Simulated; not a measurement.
Values are calculated unless marked as measured or tabulated.
Correlation energies from several functionals, in hartree. Species: Lr74+ [Ar] 3d10 4s1; Cr [Ar] 3d5 4s1. Level of theory: non-relativistic Kohn-Sham, exchange-only B88, spin-polarised, spherical densities, point nucleus (a radial shooting solver on a logarithmic mesh with Libxc functionals). Every spin shell is full or empty, so the densities are truly spherical. Functionals are evaluated on that one density, not self-consistently.

functional    Lr74+        Cr
PW92        -4.0063   -1.9348
PZ          -4.0228   -1.9248
Chachiyo    -3.9877   -1.8982
PBE         -1.7196  -0.98104
LYP         -1.6687   -1.0062
AM05        -3.7291   -1.7730
OP (B88)    -1.6373  -0.96553
SCAN        -1.7342  -0.99033
r2SCAN      -1.7373  -0.99925
B95         -2.6402   -1.1519

Of two timed runs behind this, the shorter took 0.12 s of wall time and the longer 0.15 s, on one thread (processor not recorded).
